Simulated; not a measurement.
Input (CCSDT/cc-pV(D+d)Z): A basis named .json is the Basis Set Exchange file of that set.

Input:
```yaml
crystal:
  periodic: [false, false, false]
  atoms:
    - {symbol: C, position_ang: [-1.04111583, 0.00436008, -0.00589786]}
    - {symbol: Cl, position_ang: [0.55265444, -0.00231446, 0.00313075]}
    - {symbol: H, position_ang: [-1.57008623, 0.95646317, -0.03558607]}
    - {symbol: H, position_ang: [-1.57834429, -0.94327789, 0.01775039]}
basis:
  gaussian:
    orbitals: cc-pV_D+d_Z.json
total_charge: 1
magnetization: {spin_polarized: false}
correlation: {method: ccsdt, electrons: outside_noble_gas}
```

End of the output:

```
integrals: 0.02 GiB planned
851 factors; integrals over basis functions are off by at most 1.8e-7 eV
mean field: 0.11 GiB planned
mean field evaluation 1: about -13555.5302 eV, gradient 1.4e1 eV
mean field evaluation 2: about -13555.5356 eV, gradient 1.4e1 eV
mean field evaluation 4: about -13556.1643 eV, gradient 2.1e0 eV
mean field evaluation 8: about -13556.1804 eV, gradient 7.1e-4 eV
mean field evaluation 16: about -13556.1608 eV, gradient 2.1e0 eV
mean field -13556.18043597 eV, -498.1804423126 hartree, gradient 1.6e-6 eV, S^2 0.000000; 0 other end points of the search recorded, 0 dependent functions left out
6 core orbitals not correlated
reference -13556.18043597 eV, -498.1804423126 hartree; 6, 6 occupied and 35, 35 virtual orbitals, 851 factors
second order -7.03590979 eV of doubles, -0.00000000 eV of singles
coupled cluster: 0.15 GiB planned
cycle   1  -7.51187415 eV  change   -4.8e-1 eV  update   9.6e-2
cycle   2  -7.89567691 eV  change   -3.8e-1 eV  update   4.5e-2
cycle   3  -8.17266241 eV  change   -2.8e-1 eV  update   3.0e-2
cycle   4  -8.13061512 eV  change    4.2e-2 eV  update   1.2e-2
cycle   5  -8.13427189 eV  change   -3.7e-3 eV  update   4.8e-3
cycle   6  -8.13791240 eV  change   -3.6e-3 eV  update   1.1e-3
cycle   7  -8.13763260 eV  change    2.8e-4 eV  update   4.4e-4
cycle   8  -8.13736302 eV  change    2.7e-4 eV  update   1.3e-4
cycle   9  -8.13741046 eV  change   -4.7e-5 eV  update   5.0e-5
cycle  10  -8.13742615 eV  change   -1.6e-5 eV  update   1.9e-5
cycle  11  -8.13741838 eV  change    7.8e-6 eV  update   7.6e-6
cycle  12  -8.13742446 eV  change   -6.1e-6 eV  update   3.5e-6
cycle  13  -8.13742437 eV  change    8.9e-8 eV  update   1.7e-6
cycle  14  -8.13742482 eV  change   -4.5e-7 eV  update   7.4e-7
coupled cluster: 0.15 GiB planned
Total energy: -13564.31786079 eV, -498.4794871590 hartree
```
